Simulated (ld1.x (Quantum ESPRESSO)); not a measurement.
Scattering properties, PAW potential for Al

- Element: Al
- Generator: ld1.x (Quantum ESPRESSO) 7.5
- Type: PAW
- Functional: PBEsol
- Relativity: non-relativistic
- Frozen core: [Ne]
- Valence charge: 3
- Reference configuration: 3s2 3p1
- Partial waves: 3s (bound): rcut 1.35, rcutus 1.70 bohr; 3s channel at 2.6 Ry: rcut 1.35, rcutus 1.70 bohr; 3p (bound): rcut 1.55, rcutus 1.95 bohr; 3p channel at 2.65 Ry: rcut 1.55, rcutus 1.95 bohr; 3d channel at -0.15 Ry: rc 1.70 bohr
- Local potential: the d channel
- Core correction: Bessel-smoothed model core, default radius (core density twice the valence density)
- Augmentation charge: BESSEL, radius 1.40 bohr

The phase is arctan(r·u′/u) with u = r·R(r), unwrapped; energies in Ry, scanned from -3 to 5 Ry. A pole is an energy at which the radial function vanishes at the test radius. The pseudo phase is shifted by a multiple of π to meet the all-electron one at the reference energy, and phase errors are pseudo minus all-electron; the curves can meet again beyond the range given. Levels narrower than the energy grid can be missing from the lists of poles.

```csv
channel,radius (bohr),reference energy (Ry),"poles, all-electron","poles, pseudo",unbroken range about the reference energy with phases within 0.05 rad,phase error 1 Ry above the reference energy (rad)
s,2.15,-0.57,2.24,2.25,below 1.5,-0.002
p,2.15,-0.20,3.08,3.08,the whole range,-0.001
d,2.15,-0.15,3.53,3.58,the whole range,+0.001
```

Phases in the s channel:

| E (Ry) | all-electron | pseudo |
| --- | --- | --- |
| -3.00 | 1.222 | 1.220 |
| -2.52 | 1.168 | 1.166 |
| -2.04 | 1.084 | 1.083 |
| -1.56 | 0.940 | 0.939 |
| -1.08 | 0.643 | 0.642 |
| -0.60 | -0.012 | -0.012 |
| -0.12 | -0.785 | -0.786 |
| 0.36 | -1.173 | -1.174 |
| 0.84 | -1.354 | -1.356 |
| 1.32 | -1.456 | -1.462 |
| 1.80 | -1.524 | -1.523 |
| 2.28 | -1.574 | -1.574 |
| 2.76 | -1.616 | -1.616 |
| 3.24 | -1.653 | -1.653 |
| 3.72 | -1.691 | -1.690 |
| 4.20 | -1.731 | -1.729 |
| 4.68 | -1.778 | -1.774 |

The calculation behind this took 0.53 s (wall time) on one thread (processor not recorded).
